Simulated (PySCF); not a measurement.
Electron correlation in Ac⁺ (actinium, charge +1)

[Rn] 6d1 7s1, high-spin 3D determinant (an excited configuration). Calculation: PySCF 2.14, in cc-pVDZ-X2C (9s8p6d4f1g, 100 functions); scalar relativity by spin-free X2C-1e. Frozen: [Xe] 4f14 5d10; 10 electrons correlated.

```csv
level,correlation energy (mhartree)
CCSD,-188.00
(T),-5.18
CCSD(T),-193.18
```

Diagnostics: T1 = 0.013, D1 = 0.0504, largest double amplitude 0.035.

Spin-orbit coupling, absent here, splits the open shell strongly.

Cost of the coupled-cluster step: of the order of 15 core-seconds, for 10 correlated electrons.
